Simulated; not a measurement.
Here is a job for the program.
Input:
```yaml
crystal:
  periodic: [false, false, false]
  atoms:
    - {symbol: B, position_ang: [-0.85821139, 0.10739517, -0.15583823]}
    - {symbol: N, position_ang: [0.69923672, -0.10831351, -0.09977272]}
    - {symbol: H, position_ang: [-1.46270089, -0.95255085, 0.11348944]}
    - {symbol: H, position_ang: [-1.25784084, 1.05119416, 0.59906258]}
    - {symbol: H, position_ang: [1.14447758, 0.79761676, 0.05102349]}
    - {symbol: H, position_ang: [0.97246411, -0.67504134, 0.71402463]}
basis:
  gaussian:
    orbitals: 6-311G__.json
total_charge: -1
magnetization: {spin_polarized: true, initial_magnetization: 1}
correlation: {method: ccsd_t, electrons: outside_noble_gas}
accuracy: high
```
The basis file holds 6-311G** in the JSON format of the Basis Set Exchange.

Question: What is the computed T1 diagnostic (CCSD(T)/6-311G**)?

Answer: 0.012

Question: Predict the total energy from CCSD(T)/6-311G**.

Answer: -81.7421 Eh

Question: Predict the MP2 correlation energy from CCSD(T)/6-311G**.

Answer: -0.2932 Eh

Question: Estimate the coupled-cluster correlation energy (without the perturbative part) that CCSD(T)/6-311G** returns for this input.

Answer: -0.3206 Eh

Question: Predict the SCF-reference <S^2> from CCSD(T)/6-311G**.

Answer: 0.755

Question: What is the computed number of basis functions (CCSD(T)/6-311G**)?

Answer: 60

A gas-phase anion may not be bound at this level; its values then depend on the basis.
